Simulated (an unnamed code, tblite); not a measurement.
Cost and result up the ladder for WCp(CF3)(CO)3 (C9H5F3O3W) (21 atoms). Total charge 0; singlet. Geometry: PBE-D4/def2-SVP.

Cartesian coordinates in Å:
```
W -0.225 -0.287 -0.341
C 1.972 -0.874 0.232
C 1.093 -1.390 1.252
C 0.501 -0.272 1.929
C 1.012 0.923 1.331
C 1.917 0.558 0.285
H 2.597 -1.470 -0.445
H 0.931 -2.447 1.492
H -0.210 -0.319 2.763
H 0.740 1.946 1.613
H 2.473 1.254 -0.355
C -1.378 1.677 -0.317
F -2.432 1.777 -1.166
F -0.555 2.737 -0.610
F -1.874 1.942 0.936
C -2.116 -0.819 0.064
O -3.186 -1.163 0.365
C -0.481 -1.955 -1.422
O -0.618 -2.931 -2.043
C -0.144 0.368 -2.236
O -0.018 0.744 -3.330
```

The unnamed code on 4 threads of Arm Neoverse V1 on a shared host; xTB runs through tblite. Times are rough, summed over both states, and most runs start from the orbitals of an earlier one. PBE0-D4/def2-SVP serves as the yardstick here, not as an exact answer. The other state is a doublet.

In the def2 sets W takes a core potential; there is no spin–orbit coupling. The xTB rows come from tblite.

Raw xTB energies of ions are shifted by several eV.

```tsv
level	functions	wall time	vertical IE (eV)	difference from PBE0-D4/def2-SVP (eV)
GFN1-xTB	79	-	14.56	6.13
GFN2-xTB	74	-	13.10	4.66
PBE-D4/def2-SVP	267	24 s	8.29	-0.14
PBE0-D4/def2-SVP	267	52 s	8.43	0.00
```
